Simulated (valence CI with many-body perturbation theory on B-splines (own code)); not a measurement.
# From CI to CI+MBPT in Bk XXIV

Computed by relativistic CI+MBPT: six valence electrons over a frozen Dirac-Fock core [Xe] 4f14, a basis of 7 s, 7 p, 8 d, 6 f, 4 g, 1 h functions for each j, with the one-electron correlation potential Σ1 (screened to all orders), the two-electron term Σ2, the three-electron term Σ3, Breit, model QED; selected single and double excitations, second order for the rest, scaled by the run's own slope (own B-spline code, finite nucleus).

No measured levels were compared; by estimate terms of the open shell hold to 2 to 4 % of their energy, and close levels can change places. Not all symmetries were solved, so the list stops early. Among the levels kept, up to 560 cm⁻¹ of a level comes from second order outside the variational space, and about a tenth of that is noise between levels of different J, which matters for small intervals. Only levels of the ground parity were solved; by the run's estimate the other parity begins above the list, which can be wrong where configurations are misplaced.

Each rung adds one term. CI alone is the Dirac-Coulomb CI over the frozen core; QED comes last and gives the full result, which names the levels. Energies are above (5d3/2^4 5d5/2^2) J=4 on the same rung, in eV.

Levels are named by their leading jj configuration (3d3/2^4 stands for four electrons in 3d with j = 3/2), which in mixed levels can hold well under half, so a name can repeat and another be missing.

| Level | CI alone | + Σ1 | + Σ2 | + Σ3 | + Breit | Full |
| --- | --- | --- | --- | --- | --- | --- |
| (5d3/2^4 5d5/2^2) J=2 | 1.706 | 1.707 | 1.762 | 1.668 | 1.684 | 1.684 |
| (5d3/2^4 5d5/2^2) J=0 | 5.614 | 5.629 | 5.898 | 5.744 | 5.764 | 5.766 |
| (5d3/2^3 5d5/2^3) J=3 | 12.238 | 12.416 | 12.643 | 12.661 | 12.464 | 12.499 |
| (5d3/2^3 5d5/2^3) J=4 | 12.911 | 13.083 | 13.205 | 13.200 | 13.002 | 13.036 |
| (5d3/2^3 5d5/2^3) J=1 | 13.311 | 13.490 | 13.810 | 13.775 | 13.592 | 13.627 |

Task: How does the ionisation energy move along the ladder, and which term matters most?

Result: CI alone 617.76, + Σ1 619.80, + Σ2 622.33, + Σ3 622.41, + Breit 622.22, + QED 622.25 eV. The largest step is Σ2, 2.53 eV. NIST lists 621 ± 4 eV (theoretical).

The calculation behind this took 37 min on one thread of Intel Xeon at 2.3 GHz. The host was shared with other jobs.
